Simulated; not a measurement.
Task: The polonium ion Po+, configuration [Hg] 6p3. Method: Dirac Kohn-Sham, LDA (Slater exchange, Perdew-Wang correlation), spin-unpolarised, spherical densities, point nucleus; open shells fill j = l - 1/2 first; computed with a radial shooting solver on a logarithmic mesh with Libxc functionals. Some entries of the table are withheld. Estimate them.

orbital,occ.,eigenvalue (eV),<r^2> (bohr^2),<1/r> (bohr^-1)
1s1/2,2,-93050.20,0.0003356,105.3
2s1/2,2,-16785.91,0.005020,26.14
2p1/2,2,(1),0.003519,26.07
2p3/2,4,(2),0.004697,20.52
3s1/2,2,-4078.767,0.03251,(3)
3p1/2,2,-3785.359,0.02947,9.480
3p3/2,4,-3234.002,0.03576,8.021
3d3/2,4,-2754.038,0.02717,7.925
3d5/2,6,-2637.554,0.02887,7.606
4s1/2,2,-953.6065,0.1548,4.077
4p1/2,2,-825.5575,0.1564,3.967
4p3/2,4,-688.5098,0.1870,3.460
4d3/2,4,-480.4285,0.1924,3.269
4d5/2,6,-454.8611,0.2027,3.156
4f5/2,6,-183.9089,0.2163,2.836
5s1/2,2,-179.2707,0.7336,1.724
4f7/2,8,-177.9269,0.2223,2.794
5p1/2,2,-134.0451,0.8302,1.604
5p3/2,4,-106.6424,1.011,1.417
5d3/2,4,-43.0355,1.531,1.145
5d5/2,6,-39.5702,1.642,1.102
6s1/2,2,-24.6514,4.606,0.6400
6p1/2,2,-14.8612,6.642,0.5293
6p3/2,1,-12.0625,8.468,0.4625

Result: 
(1) 2p1/2 eigenvalue (eV): -16137.72
(2) 2p3/2 eigenvalue (eV): -13683.27
(3) 3s1/2 <1/r> (bohr^-1): 9.572

Cost: the run behind this took 0.21 s (wall time) on one thread (processor not recorded).
